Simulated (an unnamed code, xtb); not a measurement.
Relaxing a trial structure of CH4F3NSn

The starting geometry of this gas-phase singlet was built from a drawn formula by distance geometry and a force field; its bonds are those of `N[C@H](F)[SnH]([F])[F]`.

```yaml
atoms:
  - { symbol: C, position_ang: [-1.1015, -1.5122, 1.4719] }
  - { symbol: F, position_ang: [-1.3377, -2.0632, 2.7032] }
  - { symbol: F, position_ang: [1.2854, -0.5330, -0.6743] }
  - { symbol: F, position_ang: [1.6854, -0.0517, 2.4642] }
  - { symbol: N, position_ang: [-1.8127, -0.2060, 1.3528] }
  - { symbol: Sn, position_ang: [0.9487, -1.2504, 1.1107] }
  - { symbol: H, position_ang: [-1.6376, 0.1537, 0.3795] }
  - { symbol: H, position_ang: [-2.7962, -0.3934, 1.5236] }
  - { symbol: H, position_ang: [-1.5113, -2.1859, 0.6760] }
  - { symbol: H, position_ang: [1.7468, -2.8227, 1.2462] }
```

Where would you expect an optimisation with r2SCAN-D4/def2-SVP to take it?

It keeps its bonds, and is `N[C@H](F)[SnH]([F])[F]`.

The energy falls by 0.77 eV over 23 steps:

```tsv
step	E − E(last) (eV)
1	0.770
3	0.381
6	0.327
8	0.289
11	0.200
13	0.157
16	0.121
18	0.030
21	0.000
23	0.000
```

Final geometry (Å):

| atom | x (Å) | y (Å) | z (Å) |
| --- | --- | --- | --- |
| C | -1.2115 | -1.4706 | 1.6315 |
| F | -1.4010 | -0.8641 | 2.8811 |
| F | 0.9256 | 0.3726 | 0.3617 |
| F | 1.9925 | -1.1357 | 2.7818 |
| N | -1.7952 | -0.8034 | 0.5486 |
| Sn | 0.9255 | -1.3949 | 1.1860 |
| H | -1.3983 | 0.1222 | 0.3819 |
| H | -2.8136 | -0.7633 | 0.5849 |
| H | -1.5941 | -2.5003 | 1.7201 |
| H | 1.8396 | -2.4274 | 0.1762 |

From the same start GFN2-xTB ends elsewhere, in pieces: CH3FN + F2HSn.

No frequencies were run, so the end isn't proven a minimum. Atoms past krypton carry core potentials, without spin–orbit terms. Run with the unnamed code, 68 s on 2 threads of Arm Neoverse V2, with other jobs on the host.
